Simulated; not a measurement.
Correlation energies from several functionals, in hartree. Species: Si3+ [Ne] 3s1; As [Ar] 3d10 4s2 4p3. Method: non-relativistic Kohn-Sham, exchange-only LDA, spin-polarised, spherical densities, point nucleus; computed with a radial shooting solver on a logarithmic mesh with Libxc functionals. Every spin shell is full or empty, so the densities are truly spherical. Functionals are evaluated on that one density, not self-consistently.

[
 {"functional": "PW92", "Si3+": "-0.90734", "As": "-2.9243"},
 {"functional": "VWN5", "Si3+": "-0.91201", "As": "-2.9384"},
 {"functional": "PZ", "Si3+": "-0.90430", "As": "-2.9187"},
 {"functional": "Wigner", "Si3+": "-0.54678", "As": "-1.6696"},
 {"functional": "Chachiyo", "Si3+": "-0.89171", "As": "-2.8794"},
 {"functional": "PBE", "Si3+": "-0.39956", "As": "-1.5549"},
 {"functional": "PBEsol", "Si3+": "-0.47360", "As": "-1.7819"},
 {"functional": "LYP", "Si3+": "-0.45485", "As": "-1.5555"},
 {"functional": "P86", "Si3+": "-0.45186", "As": "-1.7695"},
 {"functional": "AM05", "Si3+": "-0.81870", "As": "-2.6992"},
 {"functional": "OP (B88)", "Si3+": "-0.44234", "As": "-1.4948"},
 {"functional": "TPSS", "Si3+": "-0.40102", "As": "-1.5573"},
 {"functional": "revTPSS", "Si3+": "-0.41054", "As": "-1.5824"},
 {"functional": "SCAN", "Si3+": "-0.39815", "As": "-1.5683"},
 {"functional": "Tao-Mo", "Si3+": "-0.36183", "As": "-1.4829"}
]

Timing: of two timed runs behind this, the shorter took 0.16 s of wall time and the longer 0.26 s, on one thread (processor not recorded).
